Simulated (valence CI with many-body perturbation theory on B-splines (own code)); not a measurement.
# Lv II: magnetic and hyperfine properties of the levels

Computed by relativistic CI+MBPT: five valence electrons over a frozen Dirac-Fock core [Rn] 5f14 6d10, radial functions for each j: 9 s, 9 p, 8 d, 6 f, 3 g, 1 h, with the one-electron correlation potential Σ1, the two-electron term Σ2, the three-electron term Σ3, Breit, model QED; selected CI, second order for the rest, scaled by the run's own slope (own B-spline code, finite nucleus).

Mean errors against measured p-block spectra of neutral and singly charged atoms are about 60 cm⁻¹ for light ones, 150 cm⁻¹ for heavy ones and 200 to 350 for 6p and 7p shells, the worst levels three or four times that. The start configuration was taken from a lighter ion of the sequence.

A/g_I is the dipole constant over the nuclear g factor μ/I (μ in nuclear magnetons, uniformly magnetised nucleus), B/Q the quadrupole constant per barn. Both hold the static response of the core; the bare values leave it out. Large factors of s and p1/2 electrons are usually good to 5 to 10 %; those of open d and f shells near neutrality can be off by tens of per cent, and small factors of p3/2, d and f electrons come from cancelling terms and can be off by a factor of two or in sign, in half-filled shells by more. B is blank for J = 1/2, where it vanishes, and for nearly pure S terms. Energies count from the lowest level.

Levels are named by their leading jj configuration (3d3/2^4 stands for four electrons in 3d with j = 3/2), which in mixed levels can hold well under half, so a name can repeat and another be missing.

```csv
Level,E (cm⁻¹),g,A/g_I (MHz),A/g_I bare,B/Q (MHz/b),B/Q bare
(7s^2 7p1/2^2 7p3/2) J=3/2,0.0,1.378,-2420,-2170,3060,2400
(7s^2 7p1/2^2 8s) J=1/2,38728,2.032,39500,36700,,
(7s^2 7p1/2 7p3/2^2) J=3/2,54347,1.456,-24000,-21800,1470,1260
(7s^2 7p1/2^2 8p1/2) J=1/2,54391,0.666,12400,11500,,
(7s^2 7p1/2^2 7d3/2) J=3/2,56567,0.794,-251,-239,-88.0,-206
(7s^2 7p1/2 7p3/2^2) J=5/2,58695,1.201,20100,18700,-14.4,21.2
(7s^2 7p1/2^2 7d5/2) J=5/2,59282,1.202,-140,-109,-456,-538
(7s^2 7p1/2^2 8p3/2) J=3/2,63814,1.335,-92.7,-67.8,550,431
(7s^2 7p1/2 7p3/2^2) J=1/2,65302,0.665,110000,101000,,
(7s^2 7p1/2^2 9s) J=1/2,72025,2.008,14100,13100,,
(7s^2 7p1/2^2 9p1/2) J=1/2,77981,0.666,4600,4270,,
(6f5/2 7s^2 7p1/2^2) J=5/2,78224,0.857,48.4,55.8,-205,-229
(6f7/2 7s^2 7p1/2^2) J=7/2,78377,1.143,-21.4,-20.8,-309,-326
(7s^2 7p1/2^2 8d3/2) J=3/2,79543,0.798,-13.0,-16.1,-15.1,-56.5
(7s^2 7p1/2^2 8d5/2) J=5/2,80510,1.201,-52.3,-38.8,-129,-165
(7s^2 7p1/2^2 9p3/2) J=3/2,81737,1.335,26.0,30.0,226,178
(7s^2 7p1/2^2 10s) J=1/2,85715,2.004,6430,5990,,
(7s^2 7p1/2^2 7f5/2) J=5/2,88524,0.856,20.3,27.5,-98.2,-116
(7s^2 7p1/2^2 7f7/2) J=7/2,88627,1.143,-16.2,-15.8,-160,-175
(7s^2 7p1/2^2 10p1/2) J=1/2,88666,0.666,2210,2060,,
(5g9/2 7s^2 7p1/2^2) J=9/2,88764,1.111,-0.689,-0.660,-64.1,-66.4
(5g7/2 7s^2 7p1/2^2) J=7/2,88764,0.889,-0.673,-0.621,-54.0,-56.9
(7s^2 7p1/2^2 9d3/2) J=3/2,88979,0.799,8.15,5.46,-2.68,-21.2
```

Cost: the run behind this needed 6.6 min of wall time on one thread of Intel Xeon at 2.3 GHz. The host was shared, so the time is rough.
